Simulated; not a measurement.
Reaction: C3H2F2 (1,3-difluoropropa-1,2-diene, SMILES FC=C=CF) → C3H2F2 (1,1-difluoropropa-1,2-diene, SMILES C=C=C(F)F)
Each species at its own B3LYP-D3(BJ)/def2-TZVP minimum.

Property: isomerisation energy (0 K, harmonic B3LYP-D3(BJ) zero-point energies), in kJ/mol. Radicals and triplets start from unrestricted determinants; spin-orbit coupling is neglected. CBS(X,Y): correlation extrapolated as X^-3, Hartree-Fock from the larger set. A bracket is a step between two methods taken in the basis named. The functionals are non-relativistic, so their misses hold any scalar relativity. Double hybrids freeze cores in their MP2 part. '+ core + X2C': CCSD(T) terms for core correlation (cc-pwCVTZ) and scalar relativity (cc-pVTZ-DK). The restricted determinant of C3H2F2 (FC=C=CF, singlet) is unstable towards broken spin symmetry in at least one set run. The restricted determinant of C3H2F2 (C=C=C(F)F, singlet) is unstable towards broken spin symmetry in at least one set run.

CCSD(T)/CBS(cc-pVTZ,cc-pVQZ) + [CCSDT(Q) - CCSD(T)]/cc-pVDZ + core + X2C gives -14.0 kJ/mol.

Task: What does PBE/def2-TZVPD give here, and how do the other levels compare?

Result: PBE gives -9.9 kJ/mol, 4.1 kJ/mol above it. Differences of the others: r2SCAN/def2-TZVPD 0.5; B3LYP/def2-TZVPD 4.3; PBE0/def2-TZVPD 0.3; wB97M-V/def2-TZVPD 0.1; B2PLYP/def2-TZVPD 3.4; CCSD(T)/CBS(cc-pVTZ,cc-pVQZ) + core + X2C -0.5 kJ/mol. Nearer than PBE: r2SCAN/def2-TZVPD, PBE0/def2-TZVPD, wB97M-V/def2-TZVPD, B2PLYP/def2-TZVPD, CCSD(T)/CBS(cc-pVTZ,cc-pVQZ) + core + X2C.
